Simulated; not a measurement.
**A geometry optimisation of C2H2Be2O with r2SCAN-D4/def2-SVP**

The starting geometry of this gas-phase singlet was optimised with GFN2-xTB.

```yaml
atoms:
  - { symbol: C, position_ang: [-2.5714, -0.6696, -0.4317] }
  - { symbol: C, position_ang: [-2.0575, -0.2402, 0.6018] }
  - { symbol: Be, position_ang: [-2.1990, -1.6906, -1.9643] }
  - { symbol: Be, position_ang: [-0.7930, -1.2799, -0.4359] }
  - { symbol: O, position_ang: [-0.6817, -1.9942, -1.5920] }
  - { symbol: H, position_ang: [-2.9167, -2.0316, -2.9703] }
  - { symbol: H, position_ang: [-1.9587, 0.2696, 1.5284] }
```

**Question.** Where would you expect an optimisation with r2SCAN-D4/def2-SVP to take it?

**Answer.** 3 bonds break, leaving `[BeH][O][Be][C]#C`. Distances that change by over a tenth: C1–Be4 (1.88 → 1.63 Å), Be3–O5 (1.59 → 1.43 Å). Contacts that open: C1–Be3 (1.88 → 4.48 Å), C2–Be4 (1.94 → 2.86 Å), Be3–Be4 (2.12 → 2.85 Å).

The energy falls by 2.16 eV over 26 steps:

| step | E − E(last) (eV) |
| --- | --- |
| 1 | 2.163 |
| 4 | 1.984 |
| 7 | 1.971 |
| 9 | 1.970 |
| 12 | 1.625 |
| 15 | 1.035 |
| 18 | 0.430 |
| 20 | 0.059 |
| 23 | 0.000 |
| 26 | 0.000 |

Final geometry (Å):

```yaml
atoms:
  - { symbol: C, position_ang: [-1.8017, -0.2865, 0.6696] }
  - { symbol: C, position_ang: [-1.7413, 0.3162, 1.7350] }
  - { symbol: Be, position_ang: [-2.0231, -2.4902, -3.2250] }
  - { symbol: Be, position_ang: [-1.8825, -1.0898, -0.7499] }
  - { symbol: O, position_ang: [-1.9527, -1.7870, -1.9818] }
  - { symbol: H, position_ang: [-2.0885, -3.1451, -4.3829] }
  - { symbol: H, position_ang: [-1.6882, 0.8458, 2.6709] }
```

Frequencies at the end are all real (lowest 84 cm⁻¹). Run with an electronic-structure code, 93 s on 1 thread of Arm Neoverse N1, on a shared host.
